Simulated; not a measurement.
Species: the lead ion Pb+. Configuration: [Xe] 4f14 5d8 6s2 6p1 7s2 (not the ground configuration).

Method: Dirac Kohn-Sham, BLYP, spin-unpolarised, spherical densities, point nucleus; open shells fill j = l - 1/2 first; computed with a radial shooting solver on a logarithmic mesh with Libxc functionals.

Energy parts (hartree):
| part | energy |
|---|---|
| total | -20927.3119 |
| kinetic | 24372.4118 |
| electron-nucleus | -52905.0012 |
| Hartree | 7995.4671 |
| exchange-correlation | -390.1897 |

Orbitals (lengths in bohr, moments of r in powers of bohr; <r^-3> diverges for s and p1/2; r(max) is where P^2 peaks):
| orbital | occ. | eigenvalue (hartree) | <r^-3> | r(max) |
|---|---|---|---|---|
| 1s1/2 | 2 | -3234.542 | - | 0.009835 |
| 2s1/2 | 2 | -578.8412 | - | 0.05736 |
| 2p1/2 | 2 | -555.8631 | - | 0.04198 |
| 2p3/2 | 4 | -475.3623 | 23390 | 0.04969 |
| 3s1/2 | 2 | -139.6729 | - | 0.1614 |
| 3p1/2 | 2 | -129.3188 | - | 0.1504 |
| 3p3/2 | 4 | -111.3570 | 5523 | 0.1660 |
| 3d3/2 | 4 | -94.36441 | 969.6 | 0.1289 |
| 3d5/2 | 6 | -90.54274 | 791.4 | 0.1331 |
| 4s1/2 | 2 | -32.36710 | - | 0.3627 |
| 4p1/2 | 2 | -27.88866 | - | 0.3602 |
| 4p3/2 | 4 | -23.48975 | 1359 | 0.3919 |
| 4d3/2 | 4 | -16.20293 | 216.4 | 0.3831 |
| 4d5/2 | 6 | -15.38214 | 172.5 | 0.3927 |
| 5s1/2 | 2 | -6.23091 | - | 0.7882 |
| 4f5/2 | 6 | -5.94671 | 37.93 | 0.3474 |
| 4f7/2 | 8 | -5.76152 | 35.93 | 0.3519 |
| 5p1/2 | 2 | -4.69186 | - | 0.8256 |
| 5p3/2 | 4 | -3.85004 | 257.1 | 0.9011 |
| 5d3/2 | 4 | -1.69185 | 28.51 | 1.037 |
| 5d5/2 | 4 | -1.58613 | 22.28 | 1.067 |
| 6s1/2 | 2 | -1.07402 | - | 1.835 |
| 6p1/2 | 1 | -0.71270 | - | 2.084 |
| 6p3/2 | 0 | -0.60402 | 32.85 | 2.301 |
| 7s1/2 | 2 | -0.27067 | - | 4.458 |
| 6d3/2 | 0 | -0.23107 | 2.035 | 3.499 |
| 6d5/2 | 0 | -0.22351 | 1.614 | 3.617 |
| 7p1/2 | 0 | -0.18798 | - | 5.290 |
| 7p3/2 | 0 | -0.16798 | 6.343 | 5.737 |

The highest occupied level is 7s1/2 at -7.365 eV. The configuration is held as typed, so some empty levels lie below it. The density falls to 0.001 e/bohr^3 at r = 5.70 bohr.

Run time: the calculation behind this needed 0.18 s of wall time on one thread (processor not recorded).
